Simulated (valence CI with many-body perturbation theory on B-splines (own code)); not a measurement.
## Db⁹⁰⁺: calculated level list

Computed by valence CI with perturbative core correlation (CI+MBPT): five valence electrons over a frozen Dirac-Fock core [Ne], a basis of 11 s, 11 p, 10 d, 8 f, 5 g, 2 h functions for each j, with the one-electron correlation potential Σ1 (screened to all orders), the two-electron term Σ2, the three-electron term Σ3, Breit, model QED; selected single and double excitations, second order for the rest, scaled by the run's own slope (own B-spline code, finite nucleus).

The last digits are not significant, and no measured levels were compared; by estimate large intervals hold to a few tenths of a per cent, small ones and those within an open d or f shell to about a per cent. Among the levels kept, up to 3800 cm⁻¹ of a level comes from second order outside the variational space, and about a tenth of that is noise between levels of different J, which matters for small intervals.

Levels 136 to 177 of 177, with energies above the lowest level, (3s^2 3p1/2^2 3p3/2) J=3/2. "Leading %" is the weight of the configuration and term that name the level; weights of strongly mixed levels are sums over their largest components and can fall short. In the jj column 3d3/2^4 stands for four electrons in 3d with j = 3/2. Lifetimes count E1, E2, E3, M1 and M2 decay at the calculated energies, and are blank where another channel may lead or the interval is too uncertain; long ones can be off by a factor of two.

| No. | Configuration | Term | J | E (× 10³ cm⁻¹) | Leading % | Leading jj | Lifetime |
| --- | --- | --- | --- | --- | --- | --- | --- |
| 136 | 3s.3p3.3d | 2S° | 1/2 | 42196 | 43 | 3s 3p1/2 3p3/2^2 3d5/2 (95 %) | 46.1 fs |
| 137 | 3s.3p3.3d | 2F° | 7/2 | 42198 | 46 | 3s 3p1/2 3p3/2^2 3d5/2 (80 %) | 47.9 fs |
| 138 | 3s.3p3.3d | 4D° | 5/2 | 42202 | 29 | 3s 3p1/2 3p3/2^2 3d5/2 (85 %) | 39.8 fs |
| 139 | 3s.3p2.3d2 | 2D | 5/2 | 42219 | 26 | 3s 3p1/2 3p3/2 3d3/2^2 (96 %) | 13.2 fs |
| 140 | 3s.3p2.3d2 | 4P | 1/2 | 42243 | 20 | 3s 3p1/2 3p3/2 3d3/2^2 (80 %) | 5.88 fs |
| 141 | 3p4.3d | 2F | 7/2 | 42265 | 10 | 3s 3p1/2 3p3/2 3d3/2^2 (70 %) | 5.87 fs |
| 142 | 3s.3p3.3d | 2G° | 9/2 | 42278 | 40 | 3s 3p1/2 3p3/2^2 3d5/2 (58 %) | 32.6 fs |
| 143 | 3s.3p3.3d | 2P° | 3/2 | 42282 | 45 | 3s 3p1/2 3p3/2^2 3d5/2 (80 %) | 40.7 fs |
| 144 | 3s.3p3.3d | 4D° | 7/2 | 42303 | 18 | 3s 3p1/2 3p3/2^2 3d5/2 (72 %) | 32.8 fs |
| 145 | 3s.3p3.3d | 4D° | 5/2 | 42339 | 24 | 3s 3p1/2 3p3/2^2 3d5/2 (71 %) | 26.3 fs |
| 146 | 3s2.3d3 | 2D | 3/2 | 42416 | 13 | 3s 3p1/2 3p3/2 3d3/2^2 (54 %) | 6.75 fs |
| 147 | 3s.3p3.3d | 2D° | 5/2 | 42470 | 39 | 3s 3p1/2 3p3/2^2 3d5/2 (92 %) | 51.5 fs |
| 148 | 3s.3p3.3d | 4D° | 7/2 | 42505 | 36 | 3s 3p1/2 3p3/2^2 3d5/2 (90 %) | 12.2 fs |
| 149 | 3s.3p2.3d2 | 2P | 1/2 | 42506 | 37 | 3s 3p1/2 3p3/2 3d3/2^2 (99 %) | 6.02 fs |
| 150 | 3s.3p3.3d | 2P° | 3/2 | 42526 | 22 | 3s 3p1/2 3p3/2^2 3d5/2 (75 %) | 48.1 fs |
| 151 | 3s.3p3.3d | 2F° | 7/2 | 42527 | 40 | 3s 3p1/2 3p3/2^2 3d5/2 (89 %) | 21.5 fs |
| 152 | 3s.3p3.3d | 2D° | 5/2 | 42565 | 30 | 3s 3p1/2 3p3/2^2 3d5/2 (82 %) | 27.9 fs |
| 153 | 3s2.3p2.4s | 4P | 1/2 | 42591 | 45 | 3s^2 3p1/2^2 4s (100 %) | 3.10 fs |
| 154 | 3s.3p3.3d | 2S° | 1/2 | 42600 | 19 | 3s 3p1/2 3p3/2^2 3d5/2 (65 %) | 33.1 fs |
| 155 | 3s.3p2.3d2 | 2F | 5/2 | 42680 | 29 | 3s 3p1/2 3p3/2 3d3/2^2 (88 %) | 4.34 fs |
| 156 | 3s.3p3.3d | 2P° | 3/2 | 42699 | 22 | 3s 3p1/2 3p3/2^2 3d5/2 (81 %) | 19.2 fs |
| 157 | 3s.3p2.3d2 | 2D | 3/2 | 42717 | 15 | 3s 3p1/2 3p3/2 3d3/2^2 (82 %) | 5.17 fs |
| 158 | 3s.3p2.3d2 | 2P | 1/2 | 42754 | 31 | 3s 3p1/2 3p3/2 3d3/2^2 (90 %) | 4.72 fs |
| 159 | 3s.3p3.3d | 2D° | 3/2 | 42756 | 22 | 3s 3p1/2 3p3/2^2 3d5/2 (76 %) | 14.4 fs |
| 160 | 3s.3p3.3d | 4D° | 5/2 | 42759 | 13 | 3s 3p1/2 3p3/2^2 3d5/2 (71 %) | 12.5 fs |
| 161 | 3s2.3p.3d2 | 4G° | 9/2 | 42777 | 44 | 3s^2 3p3/2 3d3/2 3d5/2 (66 %) | 8.36 fs |
| 162 | 3s2.3p.3d2 | 2H° | 11/2 | 42783 | 73 | 3s^2 3p3/2 3d3/2 3d5/2 (96 %) | 17.0 fs |
| 163 | 3s2.3p.3d2 | 4F° | 7/2 | 42887 | 26 | 3s^2 3p3/2 3d3/2 3d5/2 (60 %) | 6.54 fs |
| 164 | 3s2.3p.3d2 | 2G° | 7/2 | 42910 | 39 | 3s^2 3p3/2 3d3/2 3d5/2 (92 %) | 13.4 fs |
| 165 | 3s2.3p.3d2 | 4D° | 5/2 | 42948 | 36 | 3s^2 3p3/2 3d3/2 3d5/2 (72 %) | 10.6 fs |
| 166 | 3s2.3p.3d2 | 4P° | 5/2 | 42953 | 37 | 3s^2 3p3/2 3d3/2 3d5/2 (75 %) | 8.16 fs |
| 167 | 3s2.3p.3d2 | 4D° | 3/2 | 43000 | 21 | 3s^2 3p3/2 3d3/2 3d5/2 (66 %) | 7.85 fs |
| 168 | 3s.3p3.3d | 2S° | 1/2 | 43080 | 21 | 3s^2 3p3/2 3d3/2 3d5/2 (57 %) | 6.46 fs |
| 169 | 3s2.3p.3d2 | 2G° | 7/2 | 43157 | 31 | 3s^2 3p3/2 3d3/2 3d5/2 (76 %) | 7.95 fs |
| 170 | 3s2.3p.3d2 | 2G° | 9/2 | 43180 | 58 | 3s^2 3p3/2 3d3/2 3d5/2 (83 %) | 9.53 fs |
| 171 | 3s2.3p.3d2 | 4D° | 5/2 | 43236 | 30 | 3s^2 3p3/2 3d3/2 3d5/2 (69 %) | 7.52 fs |
| 172 | 3s2.3p.3d2 | 2D° | 3/2 | 43261 | 47 | 3s^2 3p3/2 3d3/2 3d5/2 (86 %) | 10.4 fs |
| 173 | 3s2.3d3 | 2D | 3/2 | 43268 | 26 | 3s^2 3d3/2^3 (58 %) | 3.33 fs |
| 174 | 3s2.3p.3d2 | 4S° | 3/2 | 43336 | 22 | 3s^2 3p3/2 3d3/2 3d5/2 (61 %) | 6.15 fs |
| 175 | 3s2.3p.3d2 | 2P° | 1/2 | 43344 | 68 | 3s^2 3p3/2 3d3/2 3d5/2 (92 %) | 12.6 fs |
| 176 | 3s2.3p.3d2 | 2F° | 5/2 | 43376 | 62 | 3s^2 3p3/2 3d3/2 3d5/2 (78 %) | 8.43 fs |
| 177 | 3s2.3p2.4p | 2P° | 1/2 | 43668 | 48 | 3s^2 3p1/2^2 4p1/2 (100 %) | 8.45 fs |

Where two levels of one J and parity lie close, their mixing, g and order are uncertain.

Time and hardware: the run behind this took 2 min (wall time) on one thread of Arm Neoverse V2. The host was shared with other jobs, which can slow a run.
